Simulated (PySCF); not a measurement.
Match the calculated data to a structure.

All candidates are CH7FGeSi.

* Triplet: lowest triplet excitation (Tamm–Dancoff): 5.85 eV [TDA PBE0/def2-SVPD]
* Dipole: 1.83 D [PBE0/def2-SVPD]
* 1H NMR: chemical shifts (computed TMS as zero) by class: 6.12 (1 H), 3.53 (3 H), 0.64 (3 H) ppm [GIAO PBE/pcSseg-2]
* Rotational structure: rotational constants A, B, C: 5.572, 1.729, 1.440 GHz [PBE0-D3(BJ)/def2-SVP]
* UV, first state: lowest singlet excitation: 6.63 eV (187 nm, f = 0.022) [TDDFT PBE0/def2-SVPD]
* XPS: Si2p3/2 107.6, C1s 290.6, F1s 691.9, Si1s 1847.4 eV [ΔSCF SCAN, pcX-2 on the ionised atom, pcseg-1 elsewhere, spin-free X2C, 2p3/2 from a spin–orbit splitting computed afterwards within the 2p shell]
* UV, strongest line: among the 10 lowest singlet transitions: S5 at 7.89 eV (157 nm, f = 0.221) [TDDFT PBE0/def2-SVPD]
* 13C NMR: chemical shifts (computed TMS as zero) by class: 2.1 (1 C) ppm [GIAO PBE/pcSseg-2]
* NMR, other nuclei: isotropic shieldings of nuclei other than C and H, by class: 367 (1 F), 290 (1 Si), 1644 (1 Ge) ppm [GIAO PBE/pcSseg-2]

Gas-phase values; electronic properties from PySCF, density fitting. Levels stand in brackets. Geometry: PBE0-D3(BJ)/def2-SVP; no solvent, vibrations or thermal averaging. Relativistic effects, spin–orbit coupling among them, are left out (core-ionisation runs apart) although an element past zinc is present. NMR values are class means; diastereotopic atoms form classes of their own.

Task: Which candidate is it?
A. `F[SiH2][CH2][GeH3]`
B. `C[Si@H](F)[GeH3]`
C. `F[C@@H]([SiH3])[GeH3]`

Result: B. It is `C[Si@H](F)[GeH3]`. Numbering: `[CH3:1][Si@H:2]([F:3])[GeH3:4]`. The one carbon: Si-methyl carbon [C1] (2.1 ppm). Hydrogen classes from least to most shielded: 1 H on a fluorine-bound silicon, Si2 (6.12 ppm), 3 H on a germanium bonded to Si and 3 H, Ge4 (3.53 ppm), 3 H on an Si-methyl carbon, C1 (0.64 ppm, a mean of values up to 0.8 ppm apart in this geometry). The other shieldings belong to: 367 ppm, silicon-bound fluorine [F3]; 290 ppm, fluorine-bound silicon [Si2]; 1644 ppm, germanium bonded to Si and 3 H [Ge4]. The core levels belong to: Si2p3/2 107.6 eV, fluorine-bound silicon [Si2]; C1s 290.6 eV, Si-methyl carbon [C1]; F1s 691.9 eV, silicon-bound fluorine [F3]; Si1s 1847.4 eV, fluorine-bound silicon [Si2]. No core level of Ge was computed. The optimised geometry has point group C1 and is an asymmetric top. NMR values of atoms bound to Ge lack the spin–orbit term that these neighbours bring.

The others, at the same levels:
- `F[C@@H]([SiH3])[GeH3]` fails: its computed 13C shifts are 86.3 (1 C) ppm, core binding energies are Si2p3/2 106.9, C1s 292.1, F1s 692.2, Si1s 1846.7 eV and 1H shifts are 5.55 (1 H), 4.17 (3 H), 4.14 (3 H) ppm.
- `F[SiH2][CH2][GeH3]` fails: its computed 13C shifts are -3.4 (1 C) ppm, 1H shifts are 5.35 (2 H), 3.98 (3 H), 0.62 (2 H) ppm and lowest singlet excitation is 7.60 eV (163 nm, f = 0.044) (against 6.63 eV).

Each candidate is one conformer, not necessarily the lowest. The conformers computed, where there is a choice (atom-mapped SMILES and torsion angles):
- `[F:1][SiH2:2][CH2:3][GeH3:4]`: F1–Si2–C3–Ge4 179°

Cost: 8 timed runs behind this (inputs of 11 atoms) took 24 s to 1.8 min of wall time each (median 46 s), on one thread (processor not recorded). Of these: PBE/pcSseg-2 NMR shielding (3 runs), 44 to 47 s each; PBE0-D3(BJ)/def2-SVP geometry optimisation, 63 s; TDDFT PBE0/def2-SVPD (2 runs), 61 s to 1.8 min each. Each time covers all that its run computed.
